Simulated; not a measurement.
The numbers below are computed, except where a source is named.
All-electron atom: Np2+ in [Hg] 5f5.5 6p5.5 (fractional occupations, a model configuration). Level of theory: scalar-relativistic Kohn-Sham, PBEsol, spin-polarised, spherical densities, finite nucleus; open shells are filled with parallel spins first (spin-orbit coupling, left out, can overturn this in heavy ions); Fermi nuclear charge, rms radius 5.7436 fm (a radial shooting solver on a logarithmic mesh with Libxc functionals).

Normalised radial functions P(r) = r R(r), r in bohr:

```
   r/bohr * 5d up (the largest magnitude, 1.24, reaches the edge; | marks zero)
 0.002745                             *
  0.00317                             *
 0.003661                             *
 0.004262                             *
 0.004922                             *
  0.00573                             *
 0.006617                             *
 0.007642                             *
 0.008897                             *
  0.01027                             *
  0.01196                             *
  0.01381                             |*
  0.01595                             |*
  0.01857                             |*
  0.02145                             | *
  0.02497                             | *
  0.02884                             |  *
  0.03357                             |   *
  0.03877                             |    *
  0.04478                             |     *
  0.05213                             |       *
   0.0602                             |        *
  0.07008                             |         *
  0.08094                             |          *
  0.09347                             |         *
   0.1088                             |        *
   0.1257                             |     *
   0.1463                             | *
    0.169                          *  |
   0.1967                    *        |
   0.2272                *            |
   0.2623              *              |
   0.3054               *             |
   0.3527                    *        |
   0.4106                            *|
   0.4742                             |       *
   0.5477                             |                *
   0.6376                             |                       *
   0.7363                             |                          *
   0.8572                             |                          *
     0.99                             |                      *
    1.143                             |                 *
    1.331                             |            *
    1.537                             |       *
    1.789                             |   *
    2.067                             | *
    2.406                             |*
    2.779                             *
    3.209                             *
    3.736                             *
    4.314                             *
    5.022                             *
      5.8                             *
```

5d up: eigenvalue -113.69 eV, 2 radial nodes at r = 0.154, 0.420 bohr, <r> = 0.867 bohr, 90 % of the charge inside 1.26 bohr.

The run behind this took 0.33 s of wall time on one thread (processor not recorded).
